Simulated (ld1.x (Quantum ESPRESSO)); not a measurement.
An all-electron radial function and its pseudo partner (astatine (At))

Columns: radius, all-electron u(r) and pseudo u(r) of the 5d shell (level -40.13 eV) of astatine in the configuration [Xe] 4f14 5d10 6s1.75 6p5.25; LDA (PZ), scalar-relativistic, TM semilocal scheme, ld1.x (Quantum ESPRESSO) 7.5.

| r (bohr) | all-electron | pseudo |
| --- | --- | --- |
| 0.078 | 0.3659 | 0.0027 |
| 0.155 | 0.1364 | 0.0206 |
| 0.232 | -0.3739 | 0.0656 |
| 0.310 | -0.5670 | 0.1458 |
| 0.388 | -0.4227 | 0.2607 |
| 0.465 | -0.1122 | 0.4010 |
| 0.542 | 0.2326 | 0.5554 |
| 0.620 | 0.5418 | 0.7106 |
| 0.698 | 0.7797 | 0.8487 |
| 0.775 | 0.9401 | 0.9565 |
| 0.852 | 1.0341 | 1.0287 |
| 0.930 | 1.0746 | 1.0643 |
| 1.008 | 1.0735 | 1.0653 |
| 1.085 | 1.0431 | 1.0384 |
| 1.162 | 0.9932 | 0.9912 |
| 1.240 | 0.9305 | 0.9298 |
| 1.318 | 0.8611 | 0.8610 |
| 1.395 | 0.7902 | 0.7902 |
| 1.472 | 0.7198 | 0.7198 |
| 1.550 | 0.6508 | 0.6508 |
| 1.628 | 0.5854 | 0.5854 |
| 1.705 | 0.5251 | 0.5251 |
| 1.782 | 0.4695 | 0.4695 |
| 1.860 | 0.4179 | 0.4179 |
| 1.938 | 0.3711 | 0.3711 |
| 2.015 | 0.3294 | 0.3294 |

Problem. How many radial nodes do the two functions have?

Solution. The all-electron 5d function has n − l − 1 = 2; the pseudo-wave has 0, since the states of the same l below it are removed with the core.

Problem. At about which radius was the pseudo-wave matched?

Solution. 1.55 bohr. The columns agree to 0.0005 from 1.32 bohr on; several derivatives are matched, so the curves merge somewhat inside the radius.

Problem. Is the pseudo-wave norm-conserving?

Solution. Yes: the TM semilocal scheme keeps the norm inside the radius equal to the all-electron one, which fixes the energy derivative of the logarithmic derivative at the level.

Timing: the run behind this needed 1.7 s on one thread (processor not recorded).
